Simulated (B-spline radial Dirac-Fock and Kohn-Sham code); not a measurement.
Elastic scattering of 7.07 keV electrons by the At atom

Calculated with a radial B-spline solver, using relativistic (Dirac) partial waves in the static field of the Dirac-Fock atom with Furness-McCarthy exchange, without polarisation or absorption potentials.

| θ (°) | dσ/dΩ (a₀²/sr) | Sherman function |
| --- | --- | --- |
| 0 | 344 | 0.000 |
| 10 | 4.64 | -0.001 |
| 20 | 0.632 | 0.006 |
| 30 | 0.199 | 0.016 |
| 40 | 0.0923 | -0.014 |
| 50 | 0.0532 | -0.063 |
| 60 | 0.0360 | -0.056 |
| 70 | 0.0262 | 0.028 |
| 80 | 0.0190 | 0.147 |
| 90 | 0.0133 | 0.234 |
| 100 | 0.00943 | 0.199 |
| 110 | 0.00793 | -0.026 |
| 120 | 0.00926 | -0.249 |
| 130 | 0.0133 | -0.288 |
| 140 | 0.0194 | -0.232 |
| 150 | 0.0264 | -0.162 |
| 160 | 0.0328 | -0.100 |
| 170 | 0.0373 | -0.048 |
| 180 | 0.0389 | 0.000 |

Question: What integrated cross sections go with this distribution?

Answer: The total elastic cross section is 4.37 a₀², the first transport cross section 0.288 a₀² and the second, weighted with (3/2) sin²θ, 0.399 a₀². The mean deflection is ⟨1 − cos θ⟩ = 0.0658, and 2.1 % of the collisions scatter beyond 90°.

On this grid of angles the cross section has a minimum near 110°.

Phase shifts modulo π (rad) for κ = −1 to −5: -1.564, -0.264, 1.477, 0.395, -0.392.
